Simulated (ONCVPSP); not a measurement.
## Building the ONCV potential for promethium (Pm) (PBEsol, scalar-relativistic).

Input for ONCVPSP 4.0.1:

```
# ATOM AND REFERENCE CONFIGURATION
# atsym  z   nc   nv     iexc    psfile
  Pm 61.00    9    5  -116133      upf
#
#   n    l    f
    1    0    2.00
    2    0    2.00
    2    1    6.00
    3    0    2.00
    3    1    6.00
    3    2   10.00
    4    0    2.00
    4    1    6.00
    4    2   10.00
    4    3    4.50
    5    0    2.00
    5    1    6.00
    5    2    0.50
    6    0    2.00
#
# PSEUDOPOTENTIAL AND OPTIMIZATION
# lmax
    3
#
#   l,   rc,      ep,       ncon, nbas, qcut
    0    2.05    0.00    4    7    5.10
    1    2.15    0.00    3    7    5.70
    2    2.90    0.00    5   10    6.20
    3    1.50    0.00    4    8    9.60
#
# LOCAL POTENTIAL
# lloc, lpopt,  rc(5),   dvloc0
    4    5    1.00    0.00
#
# VANDERBILT-KLEINMAN-BYLANDER PROJECTORs
# l, nproj, debl
    0    2    2.80
    1    3    3.50
    2    2    1.90
    3    2    3.80
#
# MODEL CORE CHARGE
# icmod, fcfact, rcfact
    0    0.00    0.00
#
# LOG DERIVATIVE ANALYSIS
# epsh1, epsh2, depsh
   -3.00    5.00    0.02
#
# OUTPUT GRID
# rlmax, drl
    6.00    0.01
#
# TEST CONFIGURATIONS
# ncnf
    4
# nvcnf
#   n    l    f
    5
    4    3    5.00
    5    0    2.00
    5    1    6.00
    5    2    0.00
    6    0    2.00
#
    5
    4    3    5.00
    5    0    2.00
    5    1    6.00
    5    2    0.00
    6    0    1.00
#
    5
    4    3    5.00
    5    0    2.00
    5    1    6.00
    5    2    0.00
    6    0    0.00
#
    5
    4    3    4.00
    5    0    2.00
    5    1    6.00
    5    2    0.00
    6    0    2.00
#
```

Command:

```bash
oncvpsp.x < Pm.dat > Pm.out
```

Output (shortened: citation, most of the input echo, consistency checks and plot data are left out):

```
ONCVPSP  (Optimized Norm-Conservinng Vanderbilt PSeudopotential)
scalar-relativistic version 4.0.1

#   n    l    f        energy (Ha)
    1    0    2.00    -1.6540041E+03
    2    0    2.00    -2.6902792E+02
    2    1    6.00    -2.4028525E+02
    3    0    2.00    -5.8761367E+01
    3    1    6.00    -4.9737869E+01
    3    2   10.00    -3.7364822E+01
    4    0    2.00    -1.1770885E+01
    4    1    6.00    -8.8070662E+00
    4    2   10.00    -4.6214400E+00
    4    3    4.50    -1.7286432E-01
    5    0    2.00    -1.6002386E+00
    5    1    6.00    -8.8233568E-01
    5    2    0.50    -8.5860235E-02
    6    0    2.00    -1.3882964E-01

Reference configufation results
  iterations    31
  all-electron total energy (Ha)   -1.00169443D+04

Begin loop to  construct optimized pseudo wave functions
and semi-local pseudopoentials for all angular momenta

Calculating optimized projector #   1

 for l=   0

    Fraction of norm inside rc  0.898613
    Optimizing pswf for qcut=   5.10 a_B^-1,  ecut=  13.02 Ha
    Residual kinetic energy error=  1.08D-04 Ha

    Energy error per electron        Cutoff
         Ha          eV             Ha
         0.01000     0.27211        8.25
         0.00100     0.02721       10.84
         0.00010     0.00272       14.09
         0.00001     0.00027       29.46

Calculating optimized projector #   2

 for l=   0

    Fraction of norm inside rc  0.044317
    Optimizing pswf for qcut=   5.10 a_B^-1,  ecut=  13.02 Ha
    Residual kinetic energy error=  5.12D-05 Ha

    Energy error per electron        Cutoff
         Ha          eV             Ha
         0.01000     0.27211        6.08
         0.00100     0.02721        9.75
         0.00010     0.00272       12.29
         0.00001     0.00027       20.56

   Wellstate for l =  1  n =  8
     eigenvalue =   2.6177
     asymptotic potential =   3.1177
     half-point radius =  4.4664

   Wellstate for l =  1  n =  9
     eigenvalue =   6.1177
     asymptotic potential =   6.6177
     half-point radius =  3.7830

Calculating optimized projector #   1

 for l=   1

    Fraction of norm inside rc  0.812426
    Optimizing pswf for qcut=   5.70 a_B^-1,  ecut=  16.25 Ha
    Residual kinetic energy error=  3.32D-06 Ha

    Energy error per electron        Cutoff
         Ha          eV             Ha
         0.01000     0.27211        4.40
         0.00100     0.02721        9.61
         0.00010     0.00272       12.87
         0.00001     0.00027       15.01

Calculating optimized projector #   2

 for l=   1

    Fraction of norm inside rc  0.114445
    Optimizing pswf for qcut=   5.70 a_B^-1,  ecut=  16.25 Ha
    Residual kinetic energy error=  5.93D-05 Ha

    Energy error per electron        Cutoff
         Ha          eV             Ha
         0.01000     0.27211        5.93
         0.00100     0.02721       12.31
         0.00010     0.00272       15.72
         0.00001     0.00027       41.38

Calculating optimized projector #   3

 for l=   1

    Fraction of norm inside rc  0.100113
    Optimizing pswf for qcut=   5.70 a_B^-1,  ecut=  16.25 Ha
    Residual kinetic energy error=  4.77D-04 Ha

    Energy error per electron        Cutoff
         Ha          eV             Ha
         0.01000     0.27211       13.28
         0.00100     0.02721       15.70
         0.00010     0.00272       25.35
         0.00001     0.00027       55.40

   Wellstate for l =  2  n =  7
     eigenvalue =   1.8141
     asymptotic potential =   2.3141
     half-point radius =  4.5282

Calculating optimized projector #   1

 for l=   2

    Fraction of norm inside rc  0.545107
    Optimizing pswf for qcut=   6.20 a_B^-1,  ecut=  19.24 Ha
    Residual kinetic energy error=  4.19D-09 Ha

    Energy error per electron        Cutoff
         Ha          eV             Ha
         0.01000     0.27211        5.00
         0.00100     0.02721        7.06
         0.00010     0.00272        8.88
         0.00001     0.00027       10.46

Calculating optimized projector #   2

 for l=   2

    Fraction of norm inside rc  0.288167
    Optimizing pswf for qcut=   6.20 a_B^-1,  ecut=  19.24 Ha
    Residual kinetic energy error=  1.13D-07 Ha

    Energy error per electron        Cutoff
         Ha          eV             Ha
         0.01000     0.27211        6.95
         0.00100     0.02721        9.08
         0.00010     0.00272       11.03
         0.00001     0.00027       13.40

   Wellstate for l =  3  n =  6
     eigenvalue =   3.6271
     asymptotic potential =   4.1271
     half-point radius =  2.7418

Calculating optimized projector #   1

 for l=   3

    Fraction of norm inside rc  0.843651
    Optimizing pswf for qcut=   9.61 a_B^-1,  ecut=  46.18 Ha
    Residual kinetic energy error=  1.46D-03 Ha

    Energy error per electron        Cutoff
         Ha          eV             Ha
         0.01000     0.27211       41.01
         0.00100     0.02721       51.19
         0.00010     0.00272      118.99
         0.00001     0.00027      169.05

Calculating optimized projector #   2

 for l=   3

    Fraction of norm inside rc  0.177709
    Optimizing pswf for qcut=   9.61 a_B^-1,  ecut=  46.18 Ha
    Residual kinetic energy error=  1.27D-02 Ha

    Energy error per electron        Cutoff
         Ha          eV             Ha
         0.01000     0.27211       47.81
         0.00100     0.02721      134.52
         0.00010     0.00272      157.18
         0.00001     0.00027      198.74

Construct Vanderbilt / Kleinmman-Bylander projectors

B matrix Hermiticity error, ll=   0
   1   2    1.0861E-04

  Orthonormal projector coefficients  1.4891E+01  1.2812E+00

B matrix Hermiticity error, ll=   1
   1   2    2.9235E-04
   1   3   -4.7024E-04
   2   3    2.3336E-04

  Orthonormal projector coefficients  1.5231E+01  2.9433E+00  4.2370E-01

B matrix Hermiticity error, ll=   2
   1   2   -9.3134E-05

  Orthonormal projector coefficients  6.6569E+00  4.7053E-01

B matrix Hermiticity error, ll=   3
   1   2   -6.0318E-04

  Orthonormal projector coefficients -9.4327E+00 -4.5469E+00

Pseudoatom total energy  -66.864608

Diagnostic tests using Vanderbilt-Kleinman-Bylander pseudopotentials
  1 or more projectors used as specified by nproj input data

   l    rcore       rmatch      e in        delta e   norm test  slope test

   0   2.0523154   2.1146281  -1.6002386  -0.0000000   1.0001218   1.0001223
   0   2.0523154   2.1146281  -0.1388296   0.0000019   1.0000325   1.0000278

   1   2.1529203   2.2182876  -0.8823357   0.0000111   1.0001008   1.0001228
   1   2.1529203   2.2182876   2.6176643   0.0001376   1.0002250   1.0002250
   1   2.1529203   2.2182876   6.1176643  -0.0000987   1.0029394   1.0029394

   2   2.9035345   2.9916921  -0.0858602   0.0000001   1.0000184   1.0000196
   2   2.9035345   2.9916921   1.8141398   0.0000185   1.0001160   1.0001160

   3   1.5036581   1.5493125  -0.1728643  -0.0000007   1.0001884   1.0001781
   3   1.5036581   1.5493125   3.6271357   0.0001313   1.0002216   1.0002216

 Testing for bound ghosts
   n   l    E NL Schr. Eq   E Basis Diag.   E Cutoff

       0                       -7.376620     45.06  WARNING - GHOST(-)
   1   0       -1.600239       -1.600226     45.06
   2   0       -0.138828       -0.086595     45.06

   2   1       -0.882325       -0.882317     65.44

   3   2       -0.085860       -0.084067     65.69

   4   3       -0.172865       -0.171299    172.06

 Testing for highly-localized positive-energy ghosts
       l    <radius>/rc     E Basis Diag.   E Cutoff

       1        0.212581        6.219816     65.44  WARNING - GHOST(+)

       2        0.922383        5.423042     65.69  WARNING - GHOST(+)

Test configuration 0

   n   l     f        eae           eps        diff
   1   0  2.0000-1654.00412110
   2   0  2.0000 -269.02792377
   2   1  6.0000 -240.28524837
   3   0  2.0000  -58.76136662
   3   1  6.0000  -49.73786913
   3   2 10.0000  -37.36482239
   4   0  2.0000  -11.77088545
   4   1  6.0000   -8.80706625
   4   2 10.0000   -4.62143997
   4   3  4.5000   -0.17286432   -0.17286497   -6.52D-07
   5   0  2.0000   -1.60023864   -1.60023868   -4.07D-08
   5   1  6.0000   -0.88233568   -0.88232460    1.11D-05
   5   2  0.5000   -0.08586024   -0.08586014    9.64D-08
   6   0  2.0000   -0.13882964   -0.13882779    1.85D-06

    Total energies and differences
      AE_ref= -1.00169443D+04  AE_tst= -1.00169443D+04  dif=  0.00D+00
      PS_ref= -6.68646082D+01  PS_tst= -6.68646082D+01  dif=  3.84D-13
      PSP excitation error= -3.84D-13

Test configuration 1

   n   l     f        eae           eps        diff
   1   0  2.0000-1653.89925406
   2   0  2.0000 -268.91397785
   2   1  6.0000 -240.17274363
   3   0  2.0000  -58.63283256
   3   1  6.0000  -49.60965053
   3   2 10.0000  -37.23802423
   4   0  2.0000  -11.64938770
   4   1  6.0000   -8.68819718
   4   2 10.0000   -4.50734847
   4   3  5.0000   -0.08046817   -0.08626654   -5.80D-03
   5   0  2.0000   -1.53982154   -1.53581270    4.01D-03
   5   1  6.0000   -0.83360163   -0.83123777    2.36D-03
   6   0  2.0000   -0.13085151   -0.13058620    2.65D-04

    Total energies and differences
      AE_ref= -1.00169443D+04  AE_tst= -1.00169700D+04  dif= -2.56D-02
      PS_ref= -6.68646082D+01  PS_tst= -6.68908691D+01  dif= -2.63D-02
      PSP excitation error=  6.14D-04

Test configuration 2

   n   l     f        eae           eps        diff
   1   0  2.0000-1654.12127673
   2   0  2.0000 -269.13492065
   2   1  6.0000 -240.39382805
   3   0  2.0000  -58.85238266
   3   1  6.0000  -49.82923022
   3   2 10.0000  -37.45773352
   4   0  2.0000  -11.86946274
   4   1  6.0000   -8.90847060
   4   2 10.0000   -4.72794706
   4   3  5.0000   -0.30142519   -0.30811415   -6.69D-03
   5   0  2.0000   -1.76341320   -1.75930501    4.11D-03
   5   1  6.0000   -1.05662653   -1.05415133    2.48D-03
   6   0  1.0000   -0.30533132   -0.30488097    4.50D-04

    Total energies and differences
      AE_ref= -1.00169443D+04  AE_tst= -1.00167531D+04  dif=  1.91D-01
      PS_ref= -6.68646082D+01  PS_tst= -6.66746322D+01  dif=  1.90D-01
      PSP excitation error=  1.26D-03

Test configuration 3

   n   l     f        eae           eps        diff
   1   0  2.0000-1654.38173328
   2   0  2.0000 -269.39365249
   2   1  6.0000 -240.65275096
   3   0  2.0000  -59.10908689
   3   1  6.0000  -50.08597426
   3   2 10.0000  -37.71466592
   4   0  2.0000  -12.12679597
   4   1  6.0000   -9.16605707
   4   2 10.0000   -4.98593367
   4   3  5.0000   -0.55921370   -0.56715311   -7.94D-03
   5   0  2.0000   -2.02427212   -2.02006061    4.21D-03
   5   1  6.0000   -1.31527761   -1.31264997    2.63D-03

    Total energies and differences
      AE_ref= -1.00169443D+04  AE_tst= -1.00163547D+04  dif=  5.90D-01
      PS_ref= -6.68646082D+01  PS_tst= -6.62766531D+01  dif=  5.88D-01
      PSP excitation error=  1.71D-03

Test configuration 4

   n   l     f        eae           eps        diff
   1   0  2.0000-1654.43363587
   2   0  2.0000 -269.47081190
   2   1  6.0000 -240.72634650
   3   0  2.0000  -59.21934893
   3   1  6.0000  -50.19549059
   3   2 10.0000  -37.82123169
   4   0  2.0000  -12.21856890
   4   1  6.0000   -9.25163769
   4   2 10.0000   -5.06057889
   4   3  4.0000   -0.58737765   -0.57477904    1.26D-02
   5   0  2.0000   -1.97271678   -1.97481407   -2.10D-03
   5   1  6.0000   -1.23524705   -1.23650990   -1.26D-03
   6   0  2.0000   -0.36235402   -0.36248856   -1.35D-04

    Total energies and differences
      AE_ref= -1.00169443D+04  AE_tst= -1.00166472D+04  dif=  2.97D-01
      PS_ref= -6.68646082D+01  PS_tst= -6.65711177D+01  dif=  2.93D-01
      PSP excitation error=  3.68D-03
```

Note: ghosts flagged at negative energy: s at -200.7 eV; GHOST(+) flagged for d at 147.6 eV, p at 169.2 eV. A true bound ghost makes a file unfit for plane-wave use.

The run took about 9.2 s on one core of a shared server CPU.
